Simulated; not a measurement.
The numbers below are computed, except where a source is named.
Ts9+, configuration [Hg] 5f14 6p5 6d9 (not the ground configuration).

Level of theory: scalar-relativistic Kohn-Sham, LDA (Slater exchange, Perdew-Wang correlation), spin-polarised, spherical densities, finite nucleus; open shells are filled with parallel spins first (spin-orbit coupling, left out, can overturn this in heavy ions); Fermi nuclear charge, rms radius 6.13 fm (estimated from 0.836 A^(1/3) + 0.57 fm) (a radial shooting solver on a logarithmic mesh with Libxc functionals).

Energy parts (hartree):
part                        energy
total                  -52840.2490
kinetic                 72993.0009
electron-nucleus      -143080.5061
Hartree                 17961.2244
exchange-correlation     -713.9681

Orbitals (lengths in bohr, moments of r in powers of bohr; r(max) is where P^2 peaks):
orbital  occ.  eigenvalue (hartree)    r(max)
1s up       1             -7983.561  0.004623
1s down     1             -7983.556  0.004623
2s up       1             -1667.142   0.03129
2s down     1             -1667.136   0.03129
2p up       3             -1210.576   0.02997
2p down     3             -1210.570   0.02997
3s up       1             -455.4436   0.09156
3s down     1             -455.4392   0.09156
3p up       3             -334.4409    0.1018
3p down     3             -334.4365    0.1018
3d up       5             -267.7827   0.08482
3d down     5             -267.7778   0.08482
4s up       1             -136.6807    0.2034
4s down     1             -136.6745    0.2034
4p up       3             -97.60735    0.2320
4p down     3             -97.60105    0.2320
4d up       5             -72.32076    0.2352
4d down     5             -72.31398    0.2352
4f up       7             -49.73300    0.1972
4f down     7             -49.72657    0.1972
5s up       1             -40.74165    0.4028
5s down     1             -40.72984    0.4028
5p up       3             -27.52650    0.4681
5p down     3             -27.51450    0.4682
5d up       5             -18.12993    0.5134
5d down     5             -18.11545    0.5134
5f up       7              -9.65380    0.5548
5f down     7              -9.63276    0.5545
6s up       1             -12.04209    0.7810
6s down     1             -12.00110    0.7802
6p up       3              -8.16151    0.9456
6p down     2              -8.10874    0.9448
6d up       5              -5.33172     1.141
6d down     4              -5.28151     1.142

The highest occupied level is 6d down at -143.72 eV. The density falls to 0.001 e/bohr^3 at r = 2.68 bohr. The electron density at the nucleus is 6.483e+07 e/bohr^3 (large components only).

Timing: the run behind this took 0.3 s of wall time on one thread (processor not recorded).
